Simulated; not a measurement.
Values are calculated unless marked as measured or tabulated.
Fractional charge and spin in the 6p shell of rutherfordium: the spin-up occupation runs from 2 to 3 and the spin-down occupation from 2 to 3; the fullest corner is Rf2+, [Hg] 5f14 7s2 6p(up 3, down 3). Level of theory: scalar-relativistic Kohn-Sham, PBEsol, spin-polarised, spherical densities, finite nucleus; Fermi nuclear charge, rms radius of each element as measured or else 0.836 A^(1/3) + 0.57 fm (a radial shooting solver on a logarithmic mesh with Libxc functionals). Energy (eV) minus the two flat planes that join the four corners (they meet along the diagonal where the two added fractions sum to one electron); zero is where a piecewise linear energy would lie.

| down \ up | 2 | 2.25 | 2.5 | 2.75 | 3 |
|---|---|---|---|---|---|
| 2 | 0.000 | -1.308 | -1.738 | -1.300 | 0.000 |
| 2.25 | -1.308 | -1.687 | -1.199 | 0.148 | -1.245 |
| 2.5 | -1.738 | -1.199 | 0.197 | -1.148 | -1.653 |
| 2.75 | -1.300 | 0.148 | -1.148 | -1.606 | -1.235 |
| 3 | 0.000 | -1.245 | -1.653 | -1.235 | 0.000 |

Corners above the fullest one (they belong to Rf3+ and the next ion): (up 3, down 2) 58.491 eV, (up 2, down 3) 58.491 eV, (up 2, down 2) 131.34 eV. With half an added electron in each spin the energy lies 0.197 eV from the planes, and with half an added electron in spin up alone -1.738 eV. The planes are only a guide here: the flat-plane condition holds for ground states with one frontier orbital, while this shell lies below other occupied shells, so the corners above the fullest one are inner-hole states and not the ground states of those ions.

Timing: 15 timed runs behind this needed 0.46 to 0.48 s of wall time each (median 0.48 s), on one thread (processor not recorded).
